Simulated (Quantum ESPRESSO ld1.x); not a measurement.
Values are calculated unless marked as measured or tabulated.
Problem. All-electron atom: Rn2+ in [Hg] 6p4 (the NIST ground configuration). Code: ld1.x of Quantum ESPRESSO 7.5. Model: scalar-relativistic Kohn-Sham, LDA (Slater exchange, VWN5 correlation), spin-polarised, spherical densities, point nucleus; open shells are filled with parallel spins first. Some entries of the table are withheld. Estimate them.

orbital,occ.,eigenvalue (eV),r(max) (bohr),<r^2> (bohr^2)
1s up,1,-98597.5,0.009123,0.0003151
1s down,1,-98597.5,0.009123,0.0003151
2s up,1,-17971.9,0.05342,0.004752
2s down,1,-17971.8,0.05342,0.004752
2p up,3,-15241.9,0.04491,0.004121
2p down,3,-15241.8,0.04491,0.004121
3s up,1,-4422.41,0.1508,0.03049
3s down,1,-4422.37,0.1508,0.03049
3p up,3,-3650.91,0.1520,0.03199
3p down,3,-3650.87,0.1520,0.03199
3d up,5,-2912.27,0.1239,0.02653
3d down,5,-2912.23,0.1239,0.02653
4s up,1,-1068.76,0.3375,0.1436
4s down,1,-1068.70,0.3375,0.1436
4p up,3,-816.212,0.3578,0.1657
4p down,3,-816.154,0.3578,0.1657
4d up,5,-539.217,0.3623,0.1834
4d down,5,-539.155,0.3623,0.1834
4f up,7,-237.089,0.3203,0.1963
4f down,7,-237.021,0.3203,0.1963
5s up,1,-221.856,0.7187,0.6598
5s down,1,-221.713,0.7188,0.6596
5p up,3,-147.845,0.8000,0.8518
5p down,3,-147.681,0.8001,0.8504
5d up,5,-66.3317,0.9352,1.323
5d down,5,-66.0168,0.9345,1.312
6s up,1,-41.3730,1.628,3.642
6s down,1,-40.2475,1.619,3.620
6p up,3,-25.7529,1.979,5.612
6p down,1,-24.5150,1.974,5.683
7s up,0,(1),3.797,18.60
7s down,0,(2),3.864,19.45
6d up,0,-11.1391,(3),12.95
6d down,0,-10.3352,(4),14.04
7p up,0,-8.1220,4.774,29.62
7p down,0,-7.8815,4.882,31.03
5f up,0,-6.5822,2.324,13.03
5f down,0,-5.8232,2.542,16.33

Solution. 
(1) 7s up eigenvalue (eV): -11.9133
(2) 7s down eigenvalue (eV): -11.4704
(3) 6d up r(max) (bohr): 2.922
(4) 6d down r(max) (bohr): 3.008

Cost: the calculation behind this needed 1.8 s (wall time) on one thread (processor not recorded).
